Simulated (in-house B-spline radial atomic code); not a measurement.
Inner levels of oganesson as electrons are removed. A shift is the extra binding of the orbital against the neutral atom ([Rn] 5f14 6d10 7s2 7p6). The density at the nucleus is averaged over the nuclear charge. Computed with an all-electron radial atomic-structure program (B-spline basis): Dirac-Hartree-Fock, jj configuration that fills j = l - 1/2 first, finite nuclei.

For ions that NIST doesn't list, the configuration is carried over from the isoelectronic series.

A number in brackets counts the electrons of a j subshell.

```
  ion                         configuration  shift of 2p3/2 (eV)  shift of 3s1/2 (eV)  shift of 3d5/2 (eV)  radius of 2p3/2 (bohr)  radius of 3s1/2 (bohr)  radius of 3d5/2 (bohr)  Σ<r²> (bohr²)  change of density at nucleus (bohr⁻³)
Og36+           [Xe] 4f14 5d10 5f5/2(2) 6s2              1122.59              1118.62              1115.01                0.041968                0.096706                 0.10415         8.4313                                27860.2
Og37+           [Xe] 4f14 5d10 5f5/2(1) 6s2              1178.33              1174.58              1171.03                0.041969                0.096702                 0.10414          8.061                                31455.4
Og38+           [Xe] 4f14 5d10 5f5/2(1) 6s1              1223.83              1218.39               1215.1                0.041968                0.096701                 0.10413         7.5019                                -6290.2
Og39+               [Xe] 4f14 5d10 5f5/2(1)              1269.81              1262.64              1259.62                0.041967                  0.0967                 0.10412          6.953                               -45022.6
Og40+                        [Xe] 4f14 5d10              1327.64              1320.59              1317.65                0.041968                0.096695                 0.10411         6.6136                               -42710.1
Og41+           [Xe] 4f14 5d3/2(4) 5d5/2(5)              1389.49              1380.35              1376.86                0.041966                0.096686                  0.1041         6.2963                               -39451.4
Og42+           [Xe] 4f14 5d3/2(4) 5d5/2(4)              1452.07              1440.76              1436.71                0.041965                0.096676                 0.10408         5.9854                               -36120.9
Og43+           [Xe] 4f14 5d3/2(4) 5d5/2(3)              1515.37              1501.83              1497.19                0.041963                0.096666                 0.10407         5.6805                               -32717.7
Og44+           [Xe] 4f14 5d3/2(4) 5d5/2(2)              1579.39              1563.55              1558.32                0.041962                0.096656                 0.10405         5.3816                               -29240.7
Og45+           [Xe] 4f14 5d3/2(4) 5d5/2(1)                    ?                    ?                    ?                       ?                       ?                       ?              ?                                      ?
Og46+                    [Xe] 4f14 5d3/2(4)              1709.59              1688.94              1682.46                0.041958                0.096634                 0.10401         4.8009                                 -22071
Og47+                    [Xe] 4f14 5d3/2(3)              1778.73              1754.44              1747.79                0.041956                0.096621                 0.10398         4.5339                               -17886.4
Og48+                    [Xe] 4f14 5d3/2(2)              1848.63               1820.6              1813.77                0.041954                0.096608                 0.10395         4.2718                               -13622.2
Og49+                    [Xe] 4f14 5d3/2(1)                    ?                    ?                    ?                       ?                       ?                       ?              ?                                      ?
Og50+                             [Xe] 4f14                    ?                    ?                    ?                       ?                       ?                       ?              ?                                      ?
Og51+  [Kr] 4d10 4f14 5s2 5p1/2(2) 5p3/2(3)              2061.93              2022.36                 2015                0.041948                0.096571                 0.10387         3.5195                                  581.7
Og52+  [Kr] 4d10 4f14 5s2 5p1/2(2) 5p3/2(2)              2133.77              2090.37              2082.84                0.041946                0.096562                 0.10384         3.2807                                 6107.7
```

Task: Fill in the row of Og45+.

Result: shift of 2p3/2 (eV): 1644.13; shift of 3s1/2 (eV): 1625.92; shift of 3d5/2 (eV): 1620.07; radius of 2p3/2 (bohr): 0.04196; radius of 3s1/2 (bohr): 0.096645; radius of 3d5/2 (bohr): 0.10403; Σ<r²> (bohr²): 5.0885; change of density at nucleus (bohr⁻³): -25691.9.

Task: Fill in the row of Og49+.

Result: shift of 2p3/2 (eV): 1919.29; shift of 3s1/2 (eV): 1887.42; shift of 3d5/2 (eV): 1880.41; radius of 2p3/2 (bohr): 0.041952; radius of 3s1/2 (bohr): 0.096595; radius of 3d5/2 (bohr): 0.10393; Σ<r²> (bohr²): 4.0146; change of density at nucleus (bohr⁻³): -9280.4.

Task: Fill in the row of Og50+.

Result: shift of 2p3/2 (eV): 1990.71; shift of 3s1/2 (eV): 1954.89; shift of 3d5/2 (eV): 1947.69; radius of 2p3/2 (bohr): 0.04195; radius of 3s1/2 (bohr): 0.096581; radius of 3d5/2 (bohr): 0.1039; Σ<r²> (bohr²): 3.7621; change of density at nucleus (bohr⁻³): -4861.4.

Timing: 18 timed runs behind this took 0.68 to 3.4 s of wall time each (median 1 s), on one thread (processor not recorded).
